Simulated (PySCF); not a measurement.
Be (SMILES [Be]), singlet.

Here is a job for PySCF.
```python
from pyscf import gto, scf, dft

mol = gto.Mole()
mol.atom = '''
    Be    0.00000000    0.00000000    0.00000000
'''
mol.basis = 'sto-3g'
mol.verbose = 3
mol.build()

mf = dft.RKS(mol)
mf.xc = 'bhandhlyp'
mf.grids.atom_grid = (99, 590)
mf.grids.prune = None
mf.kernel()
```

What does this run give for the total energy, HOMO energy, HOMO-LUMO gap, dipole moment?


The total energy is -14.4438 Eh, the HOMO energy comes out as -5.57 eV and the HOMO-LUMO gap comes out as 8.51 eV. The dipole moment is 0.00 D.
